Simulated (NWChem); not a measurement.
# InH5SO3; SMILES of its parts S.[OH][In]([OH])[OH]

```xyz
10

In     0.0026    -0.4645    -0.0410
O      1.9333    -0.7772     0.3741
H      2.0454    -1.4168     1.0866
O     -1.4585    -1.5463     0.7824
H     -2.3046    -1.3669     0.3560
O     -0.2806     0.4921    -1.8354
H      0.3242     0.2243    -2.5375
S     -0.1720     2.2364     0.5463
H      1.1787     2.2439     0.6188
H     -0.1731     1.9470    -0.8223
```
Atoms are numbered in this order, from 1.

Results from NWChem. All runs use the structure optimised with PBE0/def2-SVP. Not confirmed as a minimum by frequencies. def2 effective core potentials on In; no spin-orbit coupling. Level B3LYP/def2-SVP: single points from the atomic guess with DIIS by default; each run changes one setting, and all converged runs end within 0.3 mHa of each other. cgmin counts macro-iterations, each dearer than a DIIS step.

Q: Which setting needs the most SCF iterations, or fails (defaults; occupation smearing of 0.005 Ha; no level shifting; quadratically convergent solver (cgmin); core-Hamiltonian guess)?

A: core-Hamiltonian guess, with 16 against 9 for the defaults.
| setting | SCF iterations |
|---|---|
| defaults | 9 |
| quadratically convergent solver (cgmin) | 5 |
| occupation smearing of 0.005 Ha | 9 |
| core-Hamiltonian guess | 16 |
| no level shifting | 9 |
